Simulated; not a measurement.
Input (CCSD(T)/def2-QZVPP):
A basis named .json is the Basis Set Exchange file of that set.

Input:
```yaml
crystal:
  periodic: [false, false, false]
  atoms:
    - {symbol: Sn, position_ang: [-0.02231820, 0.02218151, -0.01021587]}
    - {symbol: H, position_ang: [0.26167273, -1.13672385, -1.25421430]}
    - {symbol: H, position_ang: [-0.60513251, -0.78890477, 1.39467242]}
    - {symbol: H, position_ang: [1.45936983, 0.81655287, 0.37033548]}
basis:
  gaussian:
    orbitals: def2-QZVPP.json
magnetization: {spin_polarized: true, initial_magnetization: 1}
correlation: {method: ccsd_t, electrons: outside_noble_gas}
```

Output:

```
Functional definition: HF
integrals: 0.87 GiB planned
1040 factors; integrals over basis functions are off by at most 9.0e-4 eV
mean field: 0.50 GiB planned
mean field evaluation 1: about -5851.1614 eV, gradient 7.2e0 eV
mean field evaluation 2: about -5851.1632 eV, gradient 7.2e0 eV
mean field evaluation 4: about -5851.7987 eV, gradient 1.4e0 eV
mean field evaluation 8: about -5851.8192 eV, gradient 1.2e-3 eV
mean field evaluation 16: about -5851.7959 eV, gradient 1.4e0 eV
mean field -5851.81915911 eV, -215.0503875916 hartree, gradient 1.4e-6 eV, S^2 0.754537; 0 other end points of the search recorded, 0 dependent functions left out
9 core orbitals not correlated
reference -5851.81915911 eV, -215.0503875916 hartree; 4, 3 occupied and 159, 160 virtual orbitals, 1040 factors
second order -3.00613038 eV of doubles, -0.00000000 eV of singles
coupled cluster: 1.99 GiB planned
cycle   1  -3.43246146 eV  change   -4.3e-1 eV  update   5.6e-2
cycle   2  -3.63531939 eV  change   -2.0e-1 eV  update   2.2e-2
cycle   3  -3.64044381 eV  change   -5.1e-3 eV  update   5.6e-3
cycle   4  -3.64075543 eV  change   -3.1e-4 eV  update   2.0e-3
cycle   5  -3.64047715 eV  change    2.8e-4 eV  update   7.0e-4
cycle   6  -3.64025126 eV  change    2.3e-4 eV  update   2.4e-4
cycle   7  -3.64036046 eV  change   -1.1e-4 eV  update   9.9e-5
cycle   8  -3.64038361 eV  change   -2.3e-5 eV  update   2.9e-5
cycle   9  -3.64037198 eV  change    1.2e-5 eV  update   9.8e-6
cycle  10  -3.64037520 eV  change   -3.2e-6 eV  update   3.6e-6
perturbative correction -0.08923185 eV, -0.0032792101 hartree
Total energy: -5855.54876616 eV, -215.1874481228 hartree
```
